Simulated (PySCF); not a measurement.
Geometries of 2 isomers of C2H4CuNS (singlet state), from PBE0-D3(BJ)/def2-SVP geometry optimisation, gas phase in PySCF 2.14.0. One conformer each, no zero-point energy, no frequencies.

Task: Which isomer lies lower at this level?
A.
```xyz
9
angstrom
Cu     0.143    0.034   -2.165
N      0.135    0.030   -0.303
C      0.136    0.041    0.853
C      0.138    0.057    2.300
H      1.045    0.558    2.667
H      0.115   -0.972    2.688
H     -0.745    0.598    2.671
S      0.196    0.073   -4.307
H     -1.030   -0.487   -4.427
```
B.
```xyz
9
angstrom
Cu     0.160    0.052   -2.136
C      0.153    0.044   -0.298
N      0.140    0.045    0.868
C      0.127    0.046    2.274
H      1.042    0.520    2.655
H      0.074   -0.986    2.650
H     -0.746    0.605    2.640
S      0.206    0.082   -4.288
H     -1.022   -0.478   -4.390
```

Result: A. That is Cu(NCMe)(SH) (`CC#[N]->[Cu][SH]`), 12.6 kcal/mol below the other.

```json
{"SMILES": "CC#[N]->[Cu][SH]", "atoms numbered as above": "–", "E (Eh)": "-2171.13066", "relative (kcal/mol)": "0.0", "relative (kJ/mol)": "0.0", "dipole (D)": "10.53"}
{"SMILES": "C[N+]#[C-]->[Cu][SH]", "atoms numbered as above": "–", "E (Eh)": "-2171.11051", "relative (kcal/mol)": "12.6", "relative (kJ/mol)": "52.9", "dipole (D)": "9.71"}
```

Run times: of two timed runs behind this (PBE0-D3(BJ)/def2-SVP geometry optimisation; inputs of 9 atoms), the shorter took 38 s of wall time and the longer 40 s, on one thread of Arm Neoverse V1. The hosts were shared with other jobs.
